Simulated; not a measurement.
A set of 12 reactions (atomization), with CCSD(T)/CBS values in kJ/mol:

```
                                                     reaction       ΔE
                    `BO[SiH2]Br` → B• + Br• + 4 H• + O• + Si•   2805.3
                          `CC(=N)C=O` → 3 C• + 5 H• + N• + O•   4176.3
            `OC1=C(F)[SiH]1F` → 2 C• + 2 F• + 2 H• + O• + Si•   3283.6
`C=C[CH2][Ge]([CH3])([F])[O]C` → 5 C• + F• + Ge• + 11 H• + O•   7529.5
                       `C1CS[SiH2]1` → 2 C• + 6 H• + S• + Si•   3599.8
                `[OH][Al]([SH])[SH]` → Al• + 3 H• + O• + 2 S•   2351.5
                `C[O][Cd][OH]` → C• + Cd (atom) + 4 H• + 2 O•   2552.9
               `CC(C)(C)OC(=O)Oc1ccco1` → 9 C• + 12 H• + 4 O•  11092.7
                            `N=C=CCF` → 3 C• + F• + 4 H• + N•   3706.1
       `C[S][Sn]([S]C)([S]C)[S]C` → 4 C• + 12 H• + 4 S• + Sn•   7425.2
                       `CBC(O)F` → B• + 2 C• + F• + 6 H• + O•   4187.5
                              `C=CCCCCCCCCCC` → 12 C• + 24 H•  14672.7
```

Program: an electronic-structure code. Geometries: PBE0-D4/def2-TZVP. ΔE: electronic, gas phase. CCSD(T)/CBS is the MP2 limit (def2-TZVPP, def2-QZVPP) plus CCSD(T) − MP2 in def2-TZVPP, frozen cores. This one scheme is used for every species, atoms too. DFT in def2-TZVPP. B3LYP here is the variant with VWN-RPA as its local correlation; programs differ in this. No spin–orbit coupling; open shells (•) take unrestricted orbitals. Spin–orbit coupling would lower the free atoms: a little for Al, B, C, F, O, S, Si; clearly for Br, Ge; strongly for Sn. Elements past krypton have def2 core potentials. Bonds to Br, Cd, Ge, Sn are less sure, by a few kJ/mol each and by 10 to 20 or more in all where they break to atoms, as the def2 sets lack core-valence functions. Scalar relativity is left out up to krypton. Each species was taken in one conformer, which may not be the lowest.

Q: Give the mean, mean absolute and largest difference (level minus CCSD(T)/CBS, kJ/mol) for: PBE-D4, r2SCAN-D4, PBE0-D4, B3LYP-D4, ωB97X-V, ωB97M-V, B2PLYP, PBE, PBE0, B3LYP, HF/def2-TZVPP, HF/def2-QZVPP, MP2/CBS(def2), CCSD/CBS(def2). (Estimate.)

A: Computed: 
| level | mean | mean absolute | largest |
| --- | --- | --- | --- |
| PBE-D4 | 141.5 | 142.1 | 432.8 |
| r2SCAN-D4 | 24.3 | 24.3 | 101.7 |
| PBE0-D4 | 31.1 | 48.0 | 149.3 |
| B3LYP-D4 | -7.6 | 23.5 | -43.5 |
| ωB97X-V | 14.8 | 15.3 | 46.8 |
| ωB97M-V | 18.8 | 20.6 | 65.5 |
| B2PLYP | -63.5 | 63.5 | -155.1 |
| PBE | 107.8 | 113.1 | 367.2 |
| PBE0 | 2.2 | 38.8 | 93.6 |
| B3LYP | -61.2 | 63.5 | -166.4 |
| HF/def2-TZVPP | -1547.2 | 1547.2 | -3544.9 |
| HF/def2-QZVPP | -1540.2 | 1540.2 | -3535.2 |
| MP2/CBS(def2) | 109.0 | 109.0 | 315.2 |
| CCSD/CBS(def2) | -91.7 | 91.7 | -214.9 |

The largest T1 diagnostic in the set is 0.018, for Al• (customary mark 0.045).

CCSD(T)/CBS is a level of theory with its own doubt, and the functionals carry their triple-zeta basis error, so these figures describe this set and don't rank the functionals.

Wall-clock times of runs on species here (7 to 36 atoms): PBE-D4/def2-TZVPP single point (12 runs), 1.5 to 4.2 s each on 2 to 11 threads, plus one NVIDIA H100 GPU for 4 of the runs; B3LYP-D4/def2-TZVPP single point (12 runs), 2.5 to 8 s each on 2 to 11 threads, plus one NVIDIA H100 GPU for 4 of the runs; wB97X-V/def2-TZVPP single point (12 runs), 2.8 to 13 s each on 2 to 11 threads, plus one NVIDIA H100 GPU for 4 of the runs; wB97M-V/def2-TZVPP single point (12 runs), 4.5 to 19 s each on 2 to 11 threads, plus one NVIDIA H100 GPU for 4 of the runs; PBE0-D4/def2-TZVP relaxation (12 runs), 15 to 47 s each on 2 to 11 threads, plus one NVIDIA H100 GPU for 4 of the runs; PBE0-D4/def2-TZVP vibrational analysis (7 runs), 56 s to 3.6 min each on 2 to 4 threads. They ran on various AMD EPYC, Arm Neoverse and Intel Xeon processors (where recorded). Some hosts and some GPUs were shared with other jobs. The program was a development build.
